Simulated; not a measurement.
Reaction (silylene formation by 1,1-elimination): `CC[Si](O)(F)F` → `CC[Si]F` + `OF`

Calculated with an electronic-structure code (gas phase, PBE0-D4/def2-TZVP geometries, no zero-point term in ΔE). CCSD(T)/CBS adds triple-zeta CCSD(T) − MP2 to the extrapolated MP2 energy (def2 sets, frozen cores). This one scheme is used for every species. DFT in def2-TZVPP. HSE06 is defined as in plane-wave codes. One conformer a species, not always the lowest.

CCSD(T)/CBS gives +9.40 eV.

Another level gave +9.49 eV. Which?
A. HSE06/def2-TZVPP
B. PBE/def2-TZVPP
C. r2SCANh-D4/def2-TZVPP
D. ωB97M-V/def2-TZVPP

C. r2SCANh-D4 9.49, PBE 8.65, HSE06 9.12, ωB97M-V 9.17 eV.

Largest T1 diagnostic among the species: 0.013.

At CCSD(T), def2-SVP lies −0.67 eV from the extrapolated value and def2-TZVPP −0.13 eV. From BLYP to BHLYP (50 % exact exchange), in def2-TZVPP and without D4, ΔE moves by +1.01 eV.

CCSD(T)/CBS has its own doubt, a few kJ/mol and more with outer-core shells, so smaller differences from it don't rank the levels.

Wall times of runs on species here (3 to 12 atoms): CCSD(T)/def2-SVP single point (3 runs), 0.25 to 9.5 s each; PBE0-D4/def2-TZVP vibrational analysis (3 runs), 3.3 s to 3.2 min each. They ran on 2 to 4 threads of AMD EPYC 7R13 or Arm Neoverse V2 (where recorded). Some hosts were shared, and the program was a development build.
